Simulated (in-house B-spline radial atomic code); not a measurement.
Ionisation energies along the 52-electron series, configuration 1s2 2s2 2p6 3s2 3p6 3d10 4s2 4p6 4d10 4f5/2(6), as differences of self-consistent energies. Dirac energy differences include first-order Breit, QED and recoil terms. NIST's values go from ground level to ground level; the uncertainty of those that are theory runs from under 0.1 % in few-electron ions to several per cent in heavy many-electron ones. Computed with an all-electron radial atomic-structure program (B-spline basis): Dirac-Hartree-Fock, jj configuration that fills j = l - 1/2 first, finite nuclei.

For ions that NIST doesn't list, the configuration is carried over from the isoelectronic series.

A number in brackets counts the electrons of a j subshell.

```
  ion  configuration after  ionisation energy (eV)  IE/(q+1)² (eV)  -ε less Coulomb ΔSCF (eV)  Breit and QED recoil part (eV)  tabulated value (eV)    tabulated kind  computed minus tabulated (eV)
Es47+   [Kr] 4d10 4f5/2(5)                  2467.3          1.0709                     3.0412                         -1.1096                  2410  tabulated theory                             57
Fm48+   [Kr] 4d10 4f5/2(5)                  2563.0          1.0675                     3.0481                         -1.1871                  2490  tabulated theory                             73
Md49+   [Kr] 4d10 4f5/2(5)                  2660.6          1.0642                     3.0548                         -1.2677                  2580  tabulated theory                             81
No50+   [Kr] 4d10 4f5/2(5)                  2759.8          1.0611                     3.0613                         -1.3515                  2680  tabulated theory                             80
Lr51+   [Kr] 4d10 4f5/2(5)                  2860.9           1.058                     3.0675                         -1.4385                  2780  tabulated theory                             81
Rf52+   [Kr] 4d10 4f5/2(5)                  2963.6           1.055                     3.0735                         -1.5289                     -                 -                              -
Db53+   [Kr] 4d10 4f5/2(5)                  3068.1          1.0522                     3.0793                         -1.6226                     -                 -                              -
Sg54+   [Kr] 4d10 4f5/2(5)                  3174.3          1.0494                     3.0849                         -1.7197                     -                 -                              -
Bh55+   [Kr] 4d10 4f5/2(5)                  3282.3          1.0466                     3.0903                         -1.8203                     -                 -                              -
Hs56+   [Kr] 4d10 4f5/2(5)                  3392.0           1.044                     3.0955                         -1.9244                     -                 -                              -
Mt57+   [Kr] 4d10 4f5/2(5)                  3503.4          1.0414                     3.1005                         -2.0323                     -                 -                              -
Ds58+   [Kr] 4d10 4f5/2(5)                  3616.6           1.039                     3.1053                         -2.1438                     -                 -                              -
Rg59+   [Kr] 4d10 4f5/2(5)                  3731.5          1.0365                     3.1099                          -2.259                     -                 -                              -
```

Time and hardware: 26 timed runs behind this needed 0.41 to 3.2 s of wall time each (median 0.64 s), on one thread (processor not recorded).
